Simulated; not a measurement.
The numbers below are computed, except where a source is named.
Th+, configuration [Rn] 6d1 7s2. Level of theory: scalar-relativistic Kohn-Sham, BP86, spin-polarised, spherical densities, finite nucleus; open shells are filled with parallel spins first (spin-orbit coupling, left out, can overturn this in heavy ions); Fermi nuclear charge, rms radius 5.7848 fm (a radial shooting solver on a logarithmic mesh with Libxc functionals). Some entries of the table are withheld. Estimate them.

orbital  occ.  eigenvalue (eV)  r(max) (bohr)  <1/r> (bohr^-1)
1s down     1        -109929.2       0.008453            117.9
1s up       1        -109929.2       0.008453            117.9
2s up       1        -20393.34        0.04996            27.78
2s down     1        -20393.32        0.04996            27.78
2p up       3        -17080.56        0.04242            23.49
2p down     3        -17080.55        0.04242            23.49
3s up       1        -5117.475         0.1412            10.26
3s down     1        -5117.469         0.1412            10.26
3p up       3        -4191.883         0.1434            9.045
3p down     3        -4191.876         0.1434            9.045
3d up       5        -3358.263         0.1171            8.413
3d down     5        -3358.252         0.1171            8.413
4s up       1        -1292.348         0.3150            4.469
4s down     1        -1292.335         0.3150            4.469
4p up       3        -989.5234         0.3355            3.953
4p down     3        -989.5106         0.3355            3.953
4d up       5        -674.4436         0.3390            3.570
4d down     5        -674.4284         0.3390            3.570
4f up       7        -337.1840         0.2962            3.221
4f down     7        -337.1674         0.2962            3.221
5s up       1        -290.5951         0.6598            1.994
5s down     1        -290.5467         0.6598            1.994
5p up       3        -198.2628         0.7325            1.725
5p down     3        -198.2182         0.7325            1.725
5d up       5         -98.5586         0.8340            1.420
5d down     5         -98.5172         0.8341            1.421
6s up       1              (1)          1.411           0.8574
6s down     1              (2)          1.410           0.8601
6p up       3         -30.8968          1.674           0.6917
6p down     3         -30.5199          1.669           0.6952
7s up       1         -10.4325          3.333           0.3418
7s down     1         -10.0188          3.360           0.3366
6d up       1          -9.9005            (3)           0.4477
6d down     0          -9.3775            (4)           0.4456

Answer. 
(1) 6s up eigenvalue (eV): -53.4891
(2) 6s down eigenvalue (eV): -53.2822
(3) 6d up r(max) (bohr): 2.355
(4) 6d down r(max) (bohr): 2.348

Timing: the run behind this took 0.33 s of wall time on one thread (processor not recorded).
